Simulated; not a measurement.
Reaction (redistribution): `[F][Sn]([F])([Cl])[I]` + `C[O][SnH]([CH3])[OH]` → `[CH3][Sn]([F])([F])[I]` + `C[O][SnH]([OH])[Cl]`

Computed with an electronic-structure code on PBE0-D4/def2-TZVP structures; ΔE is electronic, products minus reactants. CCSD(T)/CBS is the MP2 limit (def2-TZVPP, def2-QZVPP) plus CCSD(T) − MP2 in def2-TZVPP, frozen cores. DFT in def2-TZVPP. B3LYP here is the variant with VWN-RPA as its local correlation; programs differ in this. def2 core potentials past Kr. For I, Sn outer-core shells are correlated without core-valence functions, which leaves a few kJ/mol of doubt a bond. Each species was taken in one conformer, which may not be the lowest.

| level | ΔE (kJ/mol) | difference from CCSD(T)/CBS |
| --- | --- | --- |
| PBE-D4 | -37.6 | 0.4 |
| r2SCAN-D4 | -39.4 | -1.4 |
| PBE0-D4 | -38.2 | -0.2 |
| B3LYP-D4 | -38.4 | -0.4 |
| ωB97X-V | -38.4 | -0.4 |
| ωB97M-V | -38.0 | 0.0 |
| B2PLYP | -38.5 | -0.5 |
| PBE | -37.6 | 0.4 |
| r2SCAN | -39.4 | -1.4 |
| PBE0 | -38.2 | -0.2 |
| B3LYP | -38.4 | -0.4 |
| HF/def2-TZVPP | -40.8 | -2.8 |
| MP2/def2-TZVPP | -38.3 | -0.3 |
| SCS-MP2/def2-TZVPP | -37.7 | 0.3 |
| CCSD/def2-TZVPP | -37.4 | 0.6 |
| CCSD(T)/def2-TZVPP | -37.1 | 0.9 |
| HF/def2-QZVPP | -39.7 | -1.7 |
| MP2/def2-QZVPP | -38.4 | -0.4 |
| SCS-MP2/def2-QZVPP | -37.8 | 0.2 |
| HF/CBS(def2) | -39.5 | -1.5 |
| MP2/CBS(def2) | -39.1 | -1.1 |
| CCSD/CBS(def2) | -38.3 | -0.3 |
| CCSD(T)/CBS | -38.0 | 0 |

Largest T1 diagnostic among the species: 0.013.

CCSD(T)/CBS has its own doubt, a few kJ/mol and more with outer-core shells, so smaller differences from it don't rank the levels.

Wall times of runs on species here (5 to 13 atoms): PBE-D4/def2-TZVPP single point (4 runs), 2.3 to 39 s each on 2 to 4 threads, plus one NVIDIA H100 GPU for one of the runs; PBE0-D4/def2-TZVP vibrational analysis (2 runs), 38 s to 2.1 min each on 2 to 4 threads, plus one NVIDIA H100 GPU for one of the runs. They ran on AMD EPYC 7R13 or Arm Neoverse V2. The hosts and some GPUs were shared, and the program was a development build.
